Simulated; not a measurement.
Sr32+, configuration [He] 2s2 2p2. Method: scalar-relativistic Kohn-Sham, PBE, spin-unpolarised, spherical densities, finite nucleus; Fermi nuclear charge, rms radius 4.224 fm; computed with a radial shooting solver on a logarithmic mesh with Libxc functionals.

Radial electron density D(r) = 4 pi r^2 rho(r):

```
   r/bohr * D(r) (the largest magnitude, 45.4, reaches the edge; | marks zero)
  0.00282 |    *
   0.0035 |     *
 0.004343 |        *
  0.00539 |            *
  0.00669 |                 *
 0.008303 |                       *
  0.01031 |                              *
  0.01279 |                                      *
  0.01587 |                                             *
   0.0197 |                                                   *
  0.02465 |                                                      *
  0.03059 |                                                    *
  0.03796 |                                              *
  0.04712 |                                     *
  0.05848 |                             *
  0.07258 |                         *
  0.09007 |                           *
   0.1118 |                               *
   0.1387 |                               *
   0.1722 |                        *
   0.2137 |              *
   0.2652 |     *
   0.3318 |*
   0.4118 *
   0.5111 *
   0.6344 *
```

D(r) has 2 maxima, at r = 0.0254, 0.125 bohr, and minima at 0.0743 bohr, inside which lie 2.23 electrons.

Time and hardware: the run behind this needed 0.05 s of wall time on one thread (processor not recorded).
